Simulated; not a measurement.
C3H10OSi (`COC[SiH2]C`). Total charge 0; spin multiplicity 1.

```xyz
15

C    -0.3757    1.7452    1.1969
O    -1.1330    0.5985    0.9298
C    -1.1533    0.2570   -0.4432
Si    0.4616   -0.5093   -1.0952
C     1.0190   -1.8860    0.0376
H    -0.4478    1.9416    2.2670
H     0.6828    1.6166    0.9316
H    -0.7602    2.6167    0.6479
H    -1.4509    1.1228   -1.0559
H    -1.9452   -0.4904   -0.5596
H     0.1726   -1.0186   -2.4667
H     1.5387    0.5139   -1.2217
H     0.2671   -2.6773    0.0841
H     1.9585   -2.3262   -0.3032
H     1.1657   -1.5045    1.0507
```

Question: What are the harmonic wavenumbers in cm⁻¹ at PBE0-D4/def2-TZVP (finite differences of forces, unscaled)? (An estimate is asked.)

Answer: The calculation gave: 34, 105, 131, 172, 208, 304, 401, 483, 582, 629, 689, 763, 856, 880, 907, 954, 965, 1154, 1178, 1219, 1276, 1290, 1310, 1444, 1450, 1451, 1473, 1479, 1501, 2198, 2199, 2980, 2988, 3037, 3054, 3076, 3134, 3138, 3142.

Question: Is this a minimum?

Answer: Yes, all 39 modes are real.

Question: Give the ideal-gas thermochemistry at 298.15 K and 1 bar (rigid rotor, harmonic oscillator; point group C1, symmetry number 1).

Answer: Zero-point energy 324.4 kJ/mol; H(298) − E = 348.2 kJ/mol; entropy 368.5 J/(mol·K), of which translation 165.0, rotation 112.2, vibration 91.3; G(298) − E = 238.3 kJ/mol. Modes under 100 cm⁻¹ are hindered rotations or soft bends, so the harmonic entropy is rough.

Question: Rotational constants (cm⁻¹)?

Answer: 0.2116, 0.074, 0.0679.

Wall times of runs on this molecule (15 atoms): PBE0-D4/def2-TZVP relaxation, 80 s; PBE0-D4/def2-TZVP vibrational analysis, 5 min. They ran on 4 threads of Intel Xeon at 2.8 GHz. The hosts were shared, and the program was a development build.
